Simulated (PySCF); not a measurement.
CLi6, SMILES [Li][C](->[Li])([Li])(->[Li])([Li])[Li]. Geometry optimised at B3LYP-D3(BJ)/def2-TZVP.

Computed equilibrium geometry at B3LYP-D3(BJ)/def2-TZVP (PySCF confirms it by a frequency run) as Cartesian coordinates in Å, and its point group:
point group Oh.
```xyz
7

C      0.0000     0.0000     0.0000
Li     0.0000     1.9838     0.0000
Li     0.0000    -1.9838     0.0000
Li    -1.9838     0.0000     0.0000
Li     1.9838     0.0000     0.0000
Li     0.0000     0.0000     1.9838
Li     0.0000     0.0000    -1.9838
```
